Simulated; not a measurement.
Program: an electronic-structure code. Geometries: PBE0-D4/def2-TZVP. ΔE: electronic, gas phase. CCSD(T)/CBS is the MP2 limit (def2-TZVPP, def2-QZVPP) plus CCSD(T) − MP2 in def2-TZVPP, frozen cores. This one scheme is used for every species. For Ge outer-core shells are correlated without core-valence functions, which leaves a few kJ/mol of doubt a bond. Scalar relativity is left out up to krypton.

`C[C](F)(F)[GeH3]` + `F[SiH2]F` → `F[SiH](F)[GeH3]` + `CC(F)F`  (formal exchange of groups at a Ge–C bond)

| species | CCSD(T)/CBS(def2) energy (Eh) |
| --- | --- |
| `C[C](F)(F)[GeH3]` | -2355.39581 |
| `F[SiH2]F` | -489.99391 |
| `F[SiH](F)[GeH3]` | -2567.30741 |
| `CC(F)F` | -278.09861 |

**Question.** Work out ΔE.

**Answer.** ΔE = (-2567.30741) + (-278.09861) − (-2355.39581) − (-489.99391) = -0.01630 Eh = -42.8 kJ/mol.

Largest T1 diagnostic among the species: 0.012.

In def2-TZVPP, CCSD(T) changes the Hartree–Fock value by +7.0 kJ/mol (the triples alone add +1.7 kJ/mol) and MP2 changes it by +10.3 kJ/mol.

Wall times of runs on species here (5 to 11 atoms): PBE0-D4/def2-TZVPP single point (4 runs), 0.6 to 3.6 s each; CCSD(T)/def2-TZVPP single point (4 runs), 1.7 s to 5.4 min each. They ran on 2 to 4 threads of Arm Neoverse V2 or Intel Xeon Platinum 8581C (where recorded). Some hosts were shared, and the program was a development build.
